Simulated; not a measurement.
The numbers below are computed, except where a source is named.
Ts, 117 electrons, occupied as [Rn] 5f14 6d10 7s2 7p5 (a chosen configuration; the ground configuration is not known).

Code: a radial shooting solver on a logarithmic mesh with Libxc functionals. Model: scalar-relativistic Kohn-Sham, r2SCAN, spin-polarised, spherical densities, finite nucleus; open shells are filled with parallel spins first (spin-orbit coupling, left out, can overturn this in heavy ions); meta-GGA in the generalised Kohn-Sham scheme; Fermi nuclear charge, rms radius 6.13 fm (estimated from 0.836 A^(1/3) + 0.57 fm).

Energy parts (eV):
part                       energy
total                 -1439365.85
kinetic                1989575.85
electron-nucleus      -3911227.66
Hartree                 502481.53
exchange-correlation    -20195.58

Orbitals (lengths in bohr, moments of r in powers of bohr):
orbital	occ.	eigenvalue (eV)	<r^4>	<r>	<1/r>
1s up	1	-217488.6	4.633e-08	0.008965	211.8
1s down	1	-217488.6	4.633e-08	0.008965	211.8
2s up	1	-45368.69	5.444e-06	0.03773	49.94
2s down	1	-45368.69	5.444e-06	0.03773	49.94
2p up	3	-32884.56	7.371e-06	0.03920	33.38
2p down	3	-32884.56	7.371e-06	0.03920	33.38
3s up	1	-12326.14	0.0001964	0.09918	17.52
3s down	1	-12326.14	0.0001964	0.09918	17.52
3p up	3	-9011.519	0.0003176	0.1105	13.10
3p down	3	-9011.513	0.0003176	0.1105	13.10
3d up	5	-7184.339	0.0002618	0.1026	11.66
3d down	5	-7184.333	0.0002618	0.1026	11.66
4s up	1	-3623.416	0.003641	0.2115	7.605
4s down	1	-3623.405	0.003641	0.2115	7.605
4p up	3	-2552.006	0.006311	0.2413	5.996
4p down	3	-2551.996	0.006311	0.2413	5.996
4d up	5	-1855.738	0.007739	0.2498	5.328
4d down	5	-1855.727	0.007739	0.2498	5.328
4f up	7	-1235.103	0.006850	0.2361	4.944
4f down	7	-1235.091	0.006850	0.2361	4.944
5s up	1	-993.4931	0.05142	0.4155	3.601
5s down	1	-993.4618	0.05142	0.4155	3.601
5p up	3	-635.3189	0.09778	0.4857	2.884
5p down	3	-635.2956	0.09777	0.4857	2.884
5d up	5	-376.4745	0.1622	0.5440	2.476
5d down	5	-376.4484	0.1621	0.5439	2.476
5f up	7	-142.2105	0.3255	0.6251	2.067
5f down	7	-142.1745	0.3255	0.6251	2.067
6s up	1	-208.6749	0.7929	0.8243	1.692
6s down	1	-208.6055	0.7936	0.8244	1.691
6p up	3	-105.2713	1.970	1.027	1.293
6p down	3	-105.2447	1.967	1.027	1.293
6d up	5	-32.0878	6.784	1.352	0.9606
6d down	5	-31.9913	6.623	1.347	0.9634
7s up	1	-25.5586	23.67	1.887	0.6905
7s down	1	-25.0495	22.92	1.872	0.6972
7p up	3	-6.7375	132.1	2.824	0.4465
7p down	2	-5.9612	143.3	2.858	0.4430

The highest occupied level is 7p down at -5.961 eV. The density falls to 0.001 e/bohr^3 at r = 4.84 bohr. Summed over all electrons, <r^2> = 97.13 bohr^2, which gives a Langevin (diamagnetic) susceptibility term of -76.9 x 10^-6 cm^3/mol. The spin density at the nucleus is -120.6 e/bohr^3 (1s -3.8, 2s 2.5, 3s 2.1, 4s 1.1, 5s 1.6, 6s 3.1, 7s -127.2). The electron density at the nucleus is 6.515e+07 e/bohr^3 (large components only).

Run time: the run behind this took 0.45 s of wall time on one thread of Arm Neoverse N1. The host was shared, so the time is rough.
